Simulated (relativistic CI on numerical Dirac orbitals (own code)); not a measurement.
Radial parameters of At66+

Method of calculation: Dirac-Coulomb-Breit CI, separate exchange-only KLI orbitals for each configuration, QED by a radiative potential, unscaled Slater integrals (own radial code, finite nucleus).

Slater integrals F^k, G^k are unscaled and averaged over j, outside the closed core [Ne]; ζ comes from projecting the Hamiltonian with its Breit term on Σ l·s of the shell.

- 3s²3p⁶3d: ζ(3d) = 475780 cm⁻¹; <r>(3d) = 0.1393, <r^2>(3d) = 0.02242 (bohr units).
- 3s²3p⁵3d²: ζ(3p) = 3.6168e+06, F^2(3d,3d) = 735630, F^4(3d,3d) = 476060, F^2(3p,3d) = 630800, G^1(3p,3d) = 659900, G^3(3p,3d) = 443500, ζ(3d) = 472760 cm⁻¹; <r>(3p) = 0.1556, <r^2>(3p) = 0.02814, <r>(3d) = 0.1394, <r^2>(3d) = 0.02246 (bohr units).
- 3s3p⁶3d²: F^2(3d,3d) = 735350, F^4(3d,3d) = 475870, G^2(3s,3d) = 520070, ζ(3d) = 474510 cm⁻¹; <r>(3s) = 0.1562, <r^2>(3s) = 0.028, <r>(3d) = 0.1395, <r^2>(3d) = 0.02248 (bohr units).

(1) Give the Racah parameters of the d shell in 3s²3p⁵3d².

Averages of the first 10 configurations, taken without configuration mixing, which lowers the lowest level and can move excited configurations by several eV; other configurations of the list can lie among them:

```tsv
Configuration	Parity	States	Average energy above the lowest level (eV)
3s²3p⁶3d	even	10	89.4
3s²3p⁵3d²	odd	270	726.7
3s3p⁶3d²	even	90	1451.6
3s²3p⁶4s	even	2	2959.2
3s²3p⁶4p	odd	6	3238.7
3s²3p⁶4d	even	10	3499.9
3s²3p⁵3d4s	odd	120	3583.8
3s²3p⁶4f	odd	14	3658.5
3s²3p⁵3d4p	even	360	3863.8
3p⁶3d³	even	120	2827.9
```

Answers

(1) B = F²/49 − 5F⁴/441 = 9615 cm⁻¹ and C = 35F⁴/441 = 37783 cm⁻¹.

The run behind this took 0.81 s of wall time on one thread of Arm Neoverse N1. The host was shared, so the time is rough.
